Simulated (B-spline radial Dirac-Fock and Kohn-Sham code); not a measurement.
**Relative intensities of the K lines, At to Fm**

The computed values come from an atomic code on a B-spline grid: independent-particle rates on relativistic LDA orbitals of the hole state (multipoles up to L = 3, Coulomb Auger matrix elements, transition energies from Dirac-Fock). Each entry is the share of the radiative K rate in per cent; values in brackets are the Scofield rates tabulated in xraylib.

```
  Z  element          Kα2          Kα1          Kβ3          Kβ1         Kβ2'  radiative width (eV)
 85       At  29.5 (29.4)  49.0 (48.8)  5.44 (5.66)  10.7 (11.0)  2.63 (2.81)                  65.9
 86       Rn  29.6 (29.5)  48.8 (48.6)  5.44 (5.66)  10.7 (11.0)  2.65 (2.83)                  69.1
 87       Fr  29.6 (29.5)  48.7 (48.4)  5.44 (5.66)  10.7 (11.0)  2.67 (2.86)                  72.5
 88       Ra  29.6 (29.6)  48.5 (48.3)  5.44 (5.66)  10.7 (11.0)  2.69 (2.88)                  75.9
 89       Ac  29.7 (29.7)  48.4 (48.2)  5.44 (5.66)  10.7 (11.0)  2.72 (2.90)                  79.5
 90       Th  29.8 (29.7)  48.2 (48.0)  5.44 (5.66)  10.7 (11.0)  2.74 (2.92)                  83.2
 91       Pa  29.8 (29.8)  48.1 (47.9)  5.44 (5.66)  10.7 (11.0)  2.76 (2.94)                  86.9
 92        U  29.9 (29.9)  47.9 (47.8)  5.44 (5.66)  10.7 (11.1)  2.78 (2.96)                  90.8
 93       Np  29.9 (29.9)  47.8 (47.6)  5.44 (5.65)  10.8 (11.1)  2.80 (2.98)                  94.9
 94       Pu  30.0 (30.0)  47.6 (47.5)  5.44 (5.65)  10.8 (11.1)  2.82 (3.00)                  99.0
 95       Am  30.1 (30.1)  47.5 (47.4)  5.43 (5.65)  10.8 (11.1)  2.84 (3.02)                   103
 96       Cm  30.1 (30.2)  47.3 (47.2)  5.42 (5.65)  10.8 (11.1)  2.86 (3.04)                   108
 97       Bk  30.2 (30.3)  47.2 (47.1)  5.42 (5.64)  10.8 (11.1)  2.88 (3.06)                   112
 98       Cf  30.3 (30.4)  47.0 (47.0)  5.41 (5.64)  10.8 (11.1)  2.89 (3.08)                   117
 99       Es  30.4 (30.4)  46.9 (47.0)  5.40 (5.64)  10.8 (11.1)  2.91 (3.08)                   122
100       Fm  30.5 (30.4)  46.7 (47.0)  5.39 (5.64)  10.9 (11.1)  2.93 (3.08)                   127
```
